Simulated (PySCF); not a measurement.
Isomers of C4H12AlN. Level of theory: PySCF, TDDFT wB97X-D/def2-SVPD, vertical, gas phase, core orbitals frozen in the response. Geometries: PBE0-D3(BJ)/def2-SVP; one conformer of each isolated species. Triplets are in the Tamm–Dancoff approximation. 'Strongest' means the level of largest summed f among the lowest 10 singlets; it needn't be the same kind of state in each.

Question: Rank by computed lowest singlet excitation energy, highest first.
A. `CCC[N](C)[AlH2]`
B. `C/C=C/[CH2][AlH2-][NH3+]`
C. `[CH]1([AlH2-][NH3+])CCC1`
D. `C=CC[N@@H+](C)[AlH3-]`

Answer: D (6.64 eV), C (5.80 eV), B (5.64 eV), A (5.08 eV).

| SMILES | S1 (eV) | T1 (eV) | strongest (eV) | LUMO (eV) | f (S1) | HOMO (eV) | S1 mainly |
| --- | --- | --- | --- | --- | --- | --- | --- |
| C=CC[N@@H+](C)[AlH3-] | 6.64 | 4.48 | 7.33 | 1.09 | 0.007 | -9.26 | H→L (34%) |
| [NH3+][AlH2-][CH]1CCC1 | 5.80 | 5.69 | 7.80 | 1.13 | 0.006 | -8.35 | H→L (85%) |
| C/C=C/[CH2][AlH2-][NH3+] | 5.64 | 4.03 | 5.87 | 1.41 | 0.030 | -7.89 | H→L (75%) |
| CCC[N](C)[AlH2] | 5.08 | 4.28 | 5.08 | 0.88 | 0.110 | -8.23 | H→L (98%) |

H and L stand for HOMO and LUMO.

Mean S1 by what the SMILES shows (count): a double or triple bond but no aromatic ring 6.14 eV (2); single bonds only 5.44 eV (2).

- `C=CC[N@@H+](C)[AlH3-]`: Löwdin shares by element: HOMO (one of a set within 0.03 eV) hydrogen 56% or more, aluminium 37%; LUMO carbon 68% or more, hydrogen 5% or more (atoms not listed hold the other 26%).
- `[NH3+][AlH2-][CH]1CCC1`: Löwdin shares by element: HOMO carbon 53% or more, aluminium 19% (atoms not listed hold the other 28%); LUMO aluminium 35%, hydrogen 26% or more, nitrogen 13% (atoms not listed hold the other 26%).
- `C/C=C/[CH2][AlH2-][NH3+]`: Löwdin shares by element: HOMO carbon 65% or more, aluminium 10% (atoms not listed hold the other 25%); LUMO aluminium 37%, hydrogen 27% or more, nitrogen 12% (atoms not listed hold the other 24%).
- `CCC[N](C)[AlH2]`: Löwdin shares by element: HOMO nitrogen 55%, carbon 20% or more, aluminium 8% (atoms not listed hold the other 17%); LUMO aluminium 58%, hydrogen 21% or more, nitrogen 9%.

Cost: 4 timed runs behind this (TDDFT wB97X-D/def2-SVPD; inputs of 18 atoms) took 80 s to 4 min of wall time each, on one thread (processor not recorded).
